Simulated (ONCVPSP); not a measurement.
Transferability test, ONCV potential for copper

ONCVPSP 4.0.1 input, shortened (lines: element, Z, core and valence counts, functional; n l f; lmax; l rc ep ncon nbas qcut; lloc lpopt rc5 dvloc0; l nproj debl; icmod fcfact rcfact), PBE, scalar-relativistic:

```
  Cu 29.00    5    2        4      upf
    1    0    2.00
    2    0    2.00
    2    1    6.00
    3    0    2.00
    3    1    6.00
    3    2   10.00
    4    0    1.00
    2
    0    1.85    0.00    4    8    4.00
    1    1.85    0.18    4    8    4.50
    2    1.55    0.00    3    7   11.80
    4    5    1.05    0.00
    0    2    0.90
    1    2    1.60
    2    2    3.30
    0    0.00    0.00
```

Energies are relative to the spin-unpolarised reference configuration 3d10 4s1; without spin polarisation the order of configurations can differ from experiment. Not all tests gave a result: 1 of 4 tests not solved or not reliable.

```
valence configuration  charge  ΔE all-electron (eV)  error AE − PS (meV)
             3d10 4s0      +1                 8.150                 +8.0
              3d9 4s0      +2                29.483                  +67
              3d9 4s2       0                 1.972                  -46
```

Levels in the configuration 3d9 4s2:

```
level  all-electron (eV)  pseudo (eV)
   3d             -9.519       -9.614
   4s             -5.812       -5.793
```

Note: ghosts flagged at negative energy: s at -27.9 eV; GHOST(+) flagged for p at 78.4 eV. A true bound ghost makes a file unfit for plane-wave use.

Run time: the ONCVPSP run behind this took 4.2 s of wall time on one thread (processor not recorded).
